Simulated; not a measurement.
Reactions of C₃H₁₀N₂, SMILES `CNCCN`.

Program: an electronic-structure code. Geometries: PBE0-D4/def2-TZVP. ΔE: electronic, gas phase. CBS: MP2 limit from def2 TZ/QZ plus the TZ coupled-cluster correction, frozen cores. This one scheme is used for every species. Functionals use def2-TZVPP. B3LYP here is the variant with VWN-RPA as its local correlation; programs differ in this. For Br, Ge outer-core shells are correlated without core-valence functions, which leaves a few kJ/mol of doubt a bond. Scalar relativity is left out up to krypton. One conformer a species, not always the lowest.

```csv
reaction,CCSD/CBS(def2) (kJ/mol),B3LYP-D4 (kJ/mol),B2PLYP (kJ/mol),CCSD(T)/CBS(def2) (kJ/mol)
`CNCCN` + `CCC` → `CCCCNC` + CH₃NH₂,12,12,14,12
`CNCCN` + `C[O][Ge]([OH])([O]C)[O]C` → `C[O][Ge]([O]C)([O]C)[O]C` + `NCCN`,31,28,32,32
`CNCCN` + H₂S → `CNCS` + CH₃NH₂,28,24,25,28
`CNCCN` + `OCO` → `NCOCO` + `CNC`,42,35,37,43
`CNCCN` + `O[SiH](Cl)Br` → `C[Si](O)(Cl)Br` + `NCCN`,-84,-82,-80,-84
`CNCCN` + H₂O → `NCCO` + CH₃NH₂,26,22,21,28
`CNCCN` + `BN` → `BNCCN` + CH₃NH₂,0,1,1,0
```

Largest T1 diagnostic: 0.012, for `BN`.

Wall-clock times of runs on species here: PBE0-D4/def2-TZVP vibrational analysis (12 runs), 0.8 s to 5.1 min each. They ran on 2 to 4 threads of various AMD EPYC and Arm Neoverse processors (where recorded). Some shared hosts; development build.
